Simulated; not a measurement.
All-electron atom: Tb3+ in [Kr] 4d10 4f8 5s2 5p4 5d2 (not the ground configuration). Calculated with a radial shooting solver on a logarithmic mesh with Libxc functionals: scalar-relativistic Kohn-Sham, PBE, spin-polarised, spherical densities, point nucleus; open shells are filled with parallel spins first (spin-orbit coupling, left out, can overturn this in heavy ions).

Unscreened Slater integrals over Kohn-Sham orbitals (cm^-1). They are taken over the spin-up orbitals.

F0(5d,5d): 98689
F2(5d,5d): 52336
F4(5d,5d): 34941
F0(5d,4f): 124360
F2(5d,4f): 33391
F4(5d,4f): 16722
G1(5d,4f): 15788
G3(5d,4f): 13029
G5(5d,4f): 9989.6
F0(5d,5p): 111920
F2(5d,5p): 55648
G1(5d,5p): 65927
G3(5d,5p): 41015
F0(5d,5s): 116160
G2(5d,5s): 42744
F0(4f,4f): 251640
F2(4f,4f): 119020
F4(4f,4f): 74539
F6(4f,4f): 53584
F0(4f,5p): 160770
F2(4f,5p): 56170
G2(4f,5p): 28958
G4(4f,5p): 22546
F0(4f,5s): 178720
G3(4f,5s): 33637
F0(5p,5p): 134450
F2(5p,5p): 72899
F0(5p,5s): 142980
G1(5p,5s): 96192
F0(5s,5s): 153950

Derived for the open shells (J is the average intra-shell exchange parameter used in DFT+U). 4f: F4/F2 = 0.626, F6/F2 = 0.450, J = (286 F2 + 195 F4 + 250 F6)/6435 = 9630 cm^-1. 5p: J = F2/5 = 14580 cm^-1. 5d: Racah B = F2/49 - 5 F4/441 = 671.9 cm^-1, C = 35 F4/441 = 2773 cm^-1, C/B = 4.13, F4/F2 = 0.668, J = (F2 + F4)/14 = 6234 cm^-1.

Run time: the run behind this took 0.3 s (wall time) on one thread (processor not recorded).
